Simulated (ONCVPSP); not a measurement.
**Pseudopotential generation for Cd: ONCV, PW91, fully relativistic.**

ONCVPSP 4.0.1 input, shortened (lines: element, Z, core and valence counts, functional; n l f; lmax; l rc ep ncon nbas qcut; lloc lpopt rc5 dvloc0; l nproj debl; icmod fcfact rcfact), PW91, fully relativistic:

```
  Cd 48.00    9    1  -109134      upf
    1    0    2.00
    2    0    2.00
    2    1    6.00
    3    0    2.00
    3    1    6.00
    3    2   10.00
    4    0    2.00
    4    1    6.00
    4    2   10.00
    5    0    1.00
    1
    0    2.45    0.00    4    7    3.00
    1    2.35    0.24    5    8    3.40
    4    5    2.05    1.00
    0    3    2.50
    1    2    3.20
    3    3.00    1.40
```

Open shells are filled in proportion to 2j + 1.

In the p channel the program set the typed energies aside and used 0.050, 3.250 Ha (j = l + 1/2; the other j can differ).

All-electron outer shells of the reference configuration (PW91, scalar-relativistic, ld1.x):

| shell | level (eV) | outermost node (bohr) | outermost maximum (bohr) |
| --- | --- | --- | --- |
| 4d | -20.58 | 0.42 | 0.98 |
| 5s | -13.13 | 1.06 | 2.23 |

Task: Does the generator finish with these settings?

Result: Yes, a potential is produced and its reference levels are reproduced.

Task: Estimate the cutoffs (Ha) at which the residual kinetic energy of the hardest occupied pseudo-wave falls to 1 and 0.1 mHa per electron.

Result: 4.8 Ha and 16 Ha. The cutoffs count occupied waves only; projector 2 of the p channel, the hardest unoccupied one, needs 41 Ha at the loose tolerance.

Task: What does a ghost test show?

Result: No bound ghost flagged; GHOST(+) flagged for p3/2 at 138.4 eV, p1/2 at 139.5 eV, s at 167.5 eV.

Task: Tests: 5s2; 5s1.5; 5s1 5p1; 5s0 5p2. Which has the largest error in its energy relative to the reference configuration, and how large is it?

Result: 5s0 5p2, with +110 meV (all-electron minus pseudo) on +0.38 eV.

Cost: the ONCVPSP run behind this took 4.6 s of wall time on one thread (processor not recorded).
